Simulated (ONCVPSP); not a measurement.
# Building the ONCV potential for Fe (PBE, fully relativistic).

ONCVPSP 4.0.1 was run on this input:

```
# ATOM AND REFERENCE CONFIGURATION
# atsym  z   nc   nv     iexc    psfile
  Fe 26.00    5    2        4      upf
#
#   n    l    f
    1    0    2.00
    2    0    2.00
    2    1    6.00
    3    0    2.00
    3    1    6.00
    3    2    6.00
    4    0    2.00
#
# PSEUDOPOTENTIAL AND OPTIMIZATION
# lmax
    3
#
#   l,   rc,      ep,       ncon, nbas, qcut
    0    1.45    0.00    4    8    4.60
    1    1.95    0.47    5    8    4.60
    2    1.45    0.00    5   10    9.70
    3    2.05    0.46    4    7    5.30
#
# LOCAL POTENTIAL
# lloc, lpopt,  rc(5),   dvloc0
    0    5    1.45    0.00
#
# VANDERBILT-KLEINMAN-BYLANDER PROJECTORs
# l, nproj, debl
    0    0    3.00
    1    1    1.50
    2    2    3.30
    3    3    1.40
#
# MODEL CORE CHARGE
# icmod, fcfact, rcfact
    3    1.75    1.45
#
# LOG DERIVATIVE ANALYSIS
# epsh1, epsh2, depsh
   -2.00    5.00    0.02
#
# OUTPUT GRID
# rlmax, drl
    6.00    0.01
#
# TEST CONFIGURATIONS
# ncnf
    4
# nvcnf
#   n    l    f
    2
    3    2    6.00
    4    0    1.00
#
    2
    3    2    6.00
    4    0    0.00
#
    2
    3    2    5.00
    4    0    0.00
#
    2
    3    2    6.50
    4    0    1.50
#
```

Command:

```bash
oncvpspr.x < Fe.dat > Fe.out
```

Output (shortened: citation, most of the input echo, consistency checks and plot data are left out):

```
ONCVPSP  (Optimized Norm-Conservinng Vanderbilt PSeudopotential)
relativistic version 4.0.1

#   n    l    f        energy (Ha)
    1    0    2.00    -2.5715001D+02
    2    0    2.00    -3.0115675D+01
    2    1    6.00    -2.5507753D+01    -2.5966419D+01
    3    0    2.00    -3.4542983D+00
    3    1    6.00    -2.1873348D+00    -2.2440039D+00
    3    2    6.00    -2.7358083D-01    -2.7916795D-01
    4    0    2.00    -1.9446407D-01

Reference configufation results
  iterations    29
  all-electron total energy (Ha)   -1.27247554D+03

Begin loop to  construct optimized pseudo wave functions
and semi-local pseudopoentials for all angular momenta

Calculating optimized projector #   1

 for l=   0

    Fraction of norm inside rc  0.052372
    Optimizing pswf for qcut=   4.60 a_B^-1,  ecut=  10.60 Ha

optimize: ERROR ps0norm > uunorm, code will stop
```

The run stopped because the continuity conditions at rc already need more norm inside rc than the all-electron wave has, so norm conservation cannot be met.

The run took about 0.28 s on one core of a shared server CPU.
